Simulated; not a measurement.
Input:

Input:
```yaml
crystal:
  periodic: [false, false, false]
  atoms:
    - {symbol: Pb, position_ang: [-0.00000000, -0.00000000, -0.75131942]}
    - {symbol: Br, position_ang: [0.00000000, 0.00000000, 1.76023406]}
basis:
  gaussian:
    orbitals: def2-TZVPD
hamiltonian:
  xc: {name: PBE0}
magnetization: {spin_polarized: true, initial_magnetization: 1}
```

Question: Which total energy does the run end on?

Answer: -2766.77454 Eh (PBE0/def2-TZVPD). The basis has 113 functions.

This state (charge 0, doublet) is run at the relaxed geometry of the species with charge 1 and multiplicity 1.
